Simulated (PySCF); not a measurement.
Radial density of Bh⁹⁴⁺ (bohrium, charge +94)

UHF, [Ne] 3s2 3p1, 2P determinant. Computed with PySCF 2.14 in an even-tempered Gaussian basis (19 s from 39 bohr⁻², ratio 2.2; 15 p from 51 bohr⁻², ratio 2.2; 5 d from 190 bohr⁻², ratio 2.4; 4 f from 280 bohr⁻², ratio 2.4; 4 g from 420 bohr⁻², ratio 2.4), with scalar relativity by spin-free X2C-1e.

```tsv
r (bohr)	4πr²ρ (e/bohr)	4πr²(ρα − ρβ)
0.0109	134.4	1.8700
0.0183	135.9	4.0308
0.0308	187.7	3.6795
0.0518	118.4	-0.0251
0.0872	45.16	8.3496
0.147	18.22	6.3908
0.247	0.4266	0.2083
0.415	6.325e-05	0.0000
```

Densities and radii are taken from the X2C orbitals without a picture-change correction, which distorts them close to the nucleus.

Spin-orbit coupling, absent here, splits the open shell strongly.

Where is the radial spin density 4πr²(ρα − ρβ) most negative, and why is it negative at all?

Around r = 0.0518 bohr, down to -0.0251 e/bohr: exchange with the open shell polarises the paired shells in an unrestricted calculation.
